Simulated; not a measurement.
Values are calculated unless marked as measured or tabulated.
All-electron atom: Er2+ in [Xe] 4f12.

Level of theory: scalar-relativistic Kohn-Sham, r2SCAN, spin-polarised, spherical densities, finite nucleus; open shells are filled with parallel spins first (spin-orbit coupling, left out, can overturn this in heavy ions); meta-GGA in the generalised Kohn-Sham scheme; Fermi nuclear charge, rms radius 5.2516 fm (a radial shooting solver on a logarithmic mesh with Libxc functionals).

Energy parts (hartree):
part                       energy
total                 -13085.7463
kinetic                14185.2638
electron-nucleus      -32079.8464
Hartree                 5086.6911
exchange-correlation    -277.8548

Orbitals (lengths in bohr, moments of r in powers of bohr; <r^-3> diverges for s and p1/2):
| orbital | occ. | eigenvalue (hartree) | <r^-3> | <r> |
|---|---|---|---|---|
| 1s up | 1 | -2111.560 | - | 0.02037 |
| 1s down | 1 | -2111.560 | - | 0.02037 |
| 2s up | 1 | -356.0188 | - | 0.08644 |
| 2s down | 1 | -356.0187 | - | 0.08644 |
| 2p up | 3 | -314.8335 | 14320 | 0.07672 |
| 2p down | 3 | -314.8333 | 14320 | 0.07672 |
| 3s up | 1 | -80.50605 | - | 0.2251 |
| 3s down | 1 | -80.46514 | - | 0.2250 |
| 3p up | 3 | -67.91425 | 3095 | 0.2243 |
| 3p down | 3 | -67.87330 | 3098 | 0.2243 |
| 3d up | 5 | -52.13685 | 409.1 | 0.2038 |
| 3d down | 5 | -52.10542 | 409.5 | 0.2038 |
| 4s up | 1 | -16.50186 | - | 0.5084 |
| 4s down | 1 | -16.41505 | - | 0.5084 |
| 4p up | 3 | -12.34218 | 692.5 | 0.5391 |
| 4p down | 3 | -12.25597 | 691.9 | 0.5392 |
| 4d up | 5 | -6.74527 | 77.16 | 0.5840 |
| 4d down | 5 | -6.65931 | 77.03 | 0.5844 |
| 4f up | 7 | -0.66463 | 10.70 | 0.8075 |
| 4f down | 5 | -0.58938 | 10.47 | 0.8292 |
| 5s up | 1 | -2.50622 | - | 1.252 |
| 5s down | 1 | -2.46785 | - | 1.261 |
| 5p up | 3 | -1.54084 | 86.69 | 1.475 |
| 5p down | 3 | -1.51576 | 84.20 | 1.487 |

The highest occupied level is 4f down at -16.038 eV. For comparison, the ionisation energy in NIST's Atomic Spectra Database is 22.70 eV (semi-empirical). In exact Kohn-Sham theory the highest level is minus the ionisation energy, but local and semilocal functionals leave it too shallow, through self-interaction and a potential that decays too fast; potentials with the right tail come closer. The spin density at the nucleus is 3.623 e/bohr^3 (1s 0.002, 2s -0.275, 3s -8.016, 4s 2.277, 5s 9.636).

Run time: the run behind this took 0.32 s of wall time on one thread (processor not recorded).
